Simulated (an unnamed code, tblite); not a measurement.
Cost and result up the ladder for Cu(NH3)(CN) (CH₃CuN₂) (7 atoms). The state is a singlet with charge 0. Geometry: r2SCAN-D4/def2-SVP.

```tsv
atom	x (Å)	y (Å)	z (Å)
Cu1	0.0734	0.5671	-0.1307
N2	-0.1698	-1.3076	0.3009
H3	0.6542	-1.7122	0.7545
H4	-0.3531	-1.8771	-0.5301
H5	-0.9568	-1.4609	0.9377
C6	0.3024	2.3293	-0.5360
N7	0.4498	3.4613	-0.7961
```

The unnamed code on 4 threads of Arm Neoverse V2 on a shared host; xTB runs through tblite. Times are rough, summed over both states, and most runs start from the orbitals of an earlier one. PBE0-D4/def2-TZVP serves as the yardstick here, not as an exact answer. The other state is a triplet.

The xTB rows come from tblite.

xTB has no spin-polarisation term.

```json
{"level": "GFN1-xTB", "functions": "27", "vertical triplet (eV)": "4.65", "difference from PBE0-D4/def2-TZVP (eV)": "-0.08"}
{"level": "PBE0-D4/def2-TZVP", "functions": "156", "vertical triplet (eV)": "4.74", "difference from PBE0-D4/def2-TZVP (eV)": "0.00"}
{"level": "GFN2-xTB", "functions": "24", "vertical triplet (eV)": "4.90", "difference from PBE0-D4/def2-TZVP (eV)": "0.17"}
{"level": "PBE-D4/def2-TZVP (with forces)", "functions": "156", "vertical triplet (eV)": "4.81", "difference from PBE0-D4/def2-TZVP (eV)": "0.08"}
{"level": "r2SCAN-D4/def2-TZVP", "functions": "156", "vertical triplet (eV)": "4.76", "difference from PBE0-D4/def2-TZVP (eV)": "0.03"}
```

**Question.** Estimate how long each takes.

**Answer.** PBE-D4/def2-TZVP (with forces) 4 s; PBE0-D4/def2-TZVP 6.2 s; r2SCAN-D4/def2-TZVP 8.8 s. On shared hardware such times vary by a factor of up to 3.

Wall time of the runs with 7 atoms in the input: PBE-D4/def2-TZVP single point in the unnamed code (2 runs), 1.4 to 2.6 s each on 4 threads; PBE0-D4/def2-TZVP single point in the unnamed code (2 runs), 1.4 to 4.8 s each on 4 threads; r2SCAN-D4/def2-TZVP single point in the unnamed code (2 runs), 2.2 to 6.5 s each on 4 threads. They ran on Arm Neoverse V2. The machines were shared, so the times are rough. The unnamed code was a development build.
